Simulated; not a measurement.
Input:

Input:
```yaml
crystal:
  periodic: [false, false, false]
  atoms:
    - {symbol: N, position_ang: [-1.08372836, 0.34847019, 0.21841752]}
    - {symbol: C, position_ang: [0.04922519, -0.30284415, 0.14440779]}
    - {symbol: O, position_ang: [1.12873348, -0.05183555, -0.39476997]}
    - {symbol: H, position_ang: [-1.73912049, -0.20754205, 0.76279038]}
basis:
  gaussian:
    orbitals: def2-TZVPD
hamiltonian:
  xc: {name: wB97X-V}
total_charge: -1
magnetization: {spin_polarized: true, initial_magnetization: 1}
output: {forces: true}
```

What final total energy does it print?

-168.67760 Eh (wB97X-V/def2-TZVPD). The basis has 123 functions.
